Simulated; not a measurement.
C₆H₁₆Si₄, a cluster cut from zinc blende SiC (hydrogen-capped), relaxed as a singlet with RKS PBE-D4/def2-SVP, starting from the GFN2-xTB geometry. Force threshold 0.03 eV/Å.

Start:

```xyz
26

C     0.779   -0.652    1.928
C     0.934    1.952    0.287
C     1.814   -0.723   -0.978
C    -0.932   -1.954   -0.286
C    -0.782    0.650   -1.924
C    -1.810    0.723    0.977
Si    1.803    0.294    0.631
Si   -1.005   -0.963    1.338
Si   -0.845    1.702   -0.340
Si    0.054   -1.035   -1.631
H     0.760   -0.090    2.859
H     1.260   -1.601    2.156
H     0.922    2.553    1.194
H     1.505    2.520   -0.444
H     2.318   -1.672   -0.809
H     2.396   -0.201   -1.735
H    -0.483   -2.928   -0.101
H    -1.942   -2.148   -0.642
H    -0.250    1.191   -2.705
H    -1.792    0.494   -2.298
H    -1.870    1.304    1.895
H    -2.836    0.577    0.644
H     3.184    0.529    1.112
H    -1.776   -1.701    2.365
H    -1.498    3.004   -0.609
H     0.091   -1.823   -2.885
```

```tsv
step	energy (eV)	largest force component (eV/Å)	SCF passes
1	-37957.7013	0.903	18
2	-37957.8408	0.331	19
3	-37957.8531	0.052	19
4	-37957.8541	0.002	12
```

Force components are those of the run's own axes.

End:

```xyz
26

C     0.780   -0.652    1.928
C     0.930    1.950    0.284
C     1.810   -0.721   -0.976
C    -0.930   -1.950   -0.284
C    -0.780    0.652   -1.928
C    -1.810    0.721    0.976
Si    1.793    0.293    0.629
Si   -0.999   -0.958    1.334
Si   -0.845    1.693   -0.340
Si    0.051   -1.028   -1.624
H     0.762   -0.077    2.879
H     1.272   -1.625    2.150
H     0.915    2.564    1.211
H     1.512    2.524   -0.470
H     2.318   -1.694   -0.798
H     2.405   -0.187   -1.750
H    -0.464   -2.942   -0.095
H    -1.963   -2.146   -0.646
H    -0.225    1.207   -2.715
H    -1.811    0.495   -2.313
H    -1.865    1.317    1.914
H    -2.856    0.565    0.633
H     3.203    0.524    1.124
H    -1.784   -1.712    2.384
H    -1.510    3.025   -0.608
H     0.091   -1.837   -2.901
```

By distances, no bond broke or formed. The bond that changes most is Si7–H23, from 1.48 to 1.51 Å (atoms count from 1).

No frequencies were taken in this run, so the end may be a saddle point.

It took 20 s on 2 threads of AMD EPYC 7R13 on a shared host and a share (18 GiB) of an NVIDIA H100 80GB HBM3, peak host memory 0.88 GiB.
